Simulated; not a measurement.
Spin polarisation of the 6d2 shell in Db+. Start: [Rn] 5f14 6d(up 1, down 1) 7s2; electrons of 6d are moved from spin down to spin up, other shells keep equal spins. All-electron calculation, scalar-relativistic Kohn-Sham, PBEsol, spin-polarised, spherical densities, finite nucleus; Fermi nuclear charge, rms radius of each element as measured or else 0.836 A^(1/3) + 0.57 fm. Program: a radial shooting solver on a logarithmic mesh with Libxc functionals. Estimate the energy gained and the exchange splitting at a moment of 2 Bohr magnetons.

Answer. At moment 2 the spin-polarisation energy is -0.595 eV and the 6d exchange splitting 1.196 eV, that is 0.598 eV per Bohr magneton; E = -I m^2/4 would give I = 0.595 eV.

Timing: two timed runs behind this took 0.41 s of wall time each, on one thread (processor not recorded).
